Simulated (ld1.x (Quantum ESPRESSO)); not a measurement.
# PBE TM dataset for platinum, fully relativistic all-electron reference.

- Element: Pt (Z = 78)
- Generator: ld1.x (Quantum ESPRESSO) 7.5
- Type: norm-conserving Troullier–Martins (Kleinman–Bylander form)
- Functional: PBE
- Relativity: fully relativistic
- Frozen core: [Xe] 4f14
- Valence charge: 10
- Reference configuration: 5d8 6s0 6p0 (charge +2)
- Partial waves: 6s (bound, empty): rc 1.86 bohr; 6p (bound, empty): rc 2.95 bohr; 5d (bound): rc 2.10 bohr
- Local potential: all-electron potential smoothed inside 1.70 bohr (lloc = -1)
- Core correction: none

Open shells are filled in proportion to 2j + 1 (rel_dist='average').

All-electron outer shells of the reference configuration (PBE, scalar-relativistic, ld1.x):

```csv
shell,level (eV),outermost node (bohr),outermost maximum (bohr)
5p,-76.84,0.53,0.98
5d,-25.88,0.57,1.24
6s,-22.13,1.13,2.18
6p,-14.35,1.33,2.77
```

Results:

* Cutoffs needed: 40 Ry and 50 Ry (the cutoffs (Ry, on a coarse ladder) from which the occupation-weighted sum of valence levels, in a spherical-Bessel basis at the reference potential, stays within 10 and 1 mRy of its value at 400 Ry)
* Ghost test: ghost states, extra bound levels that the all-electron valence spectrum of the same l lacks: s at -84.1 eV, p3/2 at -30.7 eV, p1/2 at -19.5 eV; a true bound ghost makes a file unfit for plane-wave use (spherical-Bessel basis up to 400 Ry, 20 bohr box)
* Configuration tests: 1 of 7 tests not solved or not reliable; not counted: 5d8 6s1 6p1 (pseudo-atom not self-consistent, printed error +2.1 eV)

Generation and tests took about 3.1 s on one core of a shared server CPU.
